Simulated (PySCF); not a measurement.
**Run record: [C20]2+**

The script drives PySCF SCF with an in-house response code with single-precision fitted integrals, so total energies wander by about 1e-6 Eh between cycles (the fitting error itself is about 1e-3 Eh and cancels in differences); atoms count from 0. Kgrid is the grid level of the response kernel; vcut the energy (Eh) above which virtual orbitals leave the response; delta the states run by ΔSCF (the anion only where the lumo is low enough to bind); pop asks for populations, which are stored and not printed; grid is the SCF grid level (2 if not given).

Job and coordinates (Å):

```
{"job": {"kind": "uv", "basis": "6-31G*", "grid": 1, "kgrid": 0, "vcut": null, "nstates": 5, "ntriplets": 0, "tda": true, "delta": [], "pop": false, "xc": "wB97X-D", "pol": false}, "charge": 2, "multiplicity": 1}
C      1.932700     0.428600     0.192700
C      1.576200    -0.867700     0.776800
C      0.888400    -1.653200    -0.220300
C      0.779200    -0.863200    -1.451700
C      1.439300     0.388200    -1.182400
C      0.395200     1.399300    -1.304400
C      0.267100     2.070000    -0.047700
C      1.212600     1.442700     0.868700
C      0.392700     0.819000     1.918600
C      0.658200    -0.610700     1.862600
C     -0.592500    -1.303300     1.527600
C     -0.432500    -1.972100     0.272700
C     -1.370800    -1.327300    -0.696900
C     -0.611800    -0.626200    -1.711000
C     -0.870600     0.786400    -1.628500
C     -1.049500     1.850400     0.459100
C     -0.985700     1.047400     1.641000
C     -1.590000    -0.274800     1.370700
C     -2.043600    -0.263900     0.022800
C     -1.723600     1.028900    -0.529000
```

Command:

```bash
OMP_NUM_THREADS=1 python large_run.py task.json out
```

Question: What does the program print?

Answer: 
```
start: PBE on a coarse grid of 19975 points
cycle   1  E = -760.1545954814  dE =  5.897e+00  |g| = 2.447e-01  |ddm| = 6.301e+00
cycle   2  E = -760.1129726671  dE =  4.162e-02  |g| = 4.531e-01  |ddm| = 6.900e-01
cycle   3  E = -760.0901710872  dE =  2.280e-02  |g| = 5.152e-01  |ddm| = 8.838e-01
cycle   4  E = -760.1665455881  dE = -7.637e-02  |g| = 1.062e-01  |ddm| = 5.660e-01
cycle   5  E = -760.1680781826  dE = -1.533e-03  |g| = 7.118e-02  |ddm| = 1.533e-01
cycle   6  E = -760.1690346669  dE = -9.565e-04  |g| = 4.135e-02  |ddm| = 9.895e-02
cycle   7  E = -760.1695235413  dE = -4.889e-04  |g| = 7.845e-03  |ddm| = 4.582e-02
final grid: 91642 points
cycle   8  E = -760.4525837729  dE = -1.118e-02  |g| = 3.131e-02  |ddm| = 4.092e-01
cycle   9  E = -760.4527863689  dE = -2.026e-04  |g| = 3.306e-02  |ddm| = 1.017e-01
cycle  10  E = -760.4529949103  dE = -2.085e-04  |g| = 1.930e-02  |ddm| = 5.576e-02
cycle  11  E = -760.4531009113  dE = -1.060e-04  |g| = 5.365e-03  |ddm| = 2.757e-02
cycle  12  E = -760.4531104724  dE = -9.561e-06  |g| = 1.383e-03  |ddm| = 7.901e-03
cycle  13  E = -760.4531154445  dE = -4.972e-06  |g| = 1.354e-03  |ddm| = 5.246e-03
cycle  14  E = -760.4531157840  dE = -3.395e-07  |g| = 7.596e-04  |ddm| = 3.603e-03
cycle  15  E = -760.4531172719  dE = -1.488e-06  |g| = 4.378e-04  |ddm| = 4.277e-03
cycle  16  E = -760.4531169868  dE =  2.851e-07  |g| = 8.416e-05  |ddm| = 2.012e-03
converged SCF energy = -760.4531169868

Singlet excitations
state   eV       nm        f      main configurations
  1   2.5138    493.2   0.00003   H-1->L 0.60, H->L 0.27
  2   2.5458    487.0   0.00007   H->L 0.56, H-1->L 0.22
  3   2.7064    458.1   0.00008   H->L+1 0.33, H-3->L 0.21, H-4->L 0.17
  4   2.7246    455.1   0.00025   H->L+2 0.27, H-1->L+1 0.15, H->L+1 0.14
  5   2.7702    447.6   0.00010   H-2->L 0.24, H->L+3 0.20, H->L+2 0.14
```

Question: Roughly how long does this take on 1 thread of Arm Neoverse V2 (shared host), and how large is the basis?

Answer: About 40 s of wall time, peak memory 0.68 GiB; 280 basis functions and 980 fitting functions.
